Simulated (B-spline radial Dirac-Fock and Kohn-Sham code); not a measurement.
These are calculated numbers from a radial B-spline solver; the model is ΔSCF Dirac-Fock with Breit, self-energy and vacuum polarisation, finite nucleus, configuration average. Free neutral atoms.

Task: Order these X-ray lines by photon energy, lowest first.
A. Ce Kβ1
B. I Kα1
C. Pa Lγ4
D. Lr Lβ6
E. Sm Kα1
F. Tc Kα2

Result: F (18249.0 eV), D (20172.7 eV), C (20915.9 eV), B (28609.9 eV), A (39253.1 eV), E (40116.3 eV).
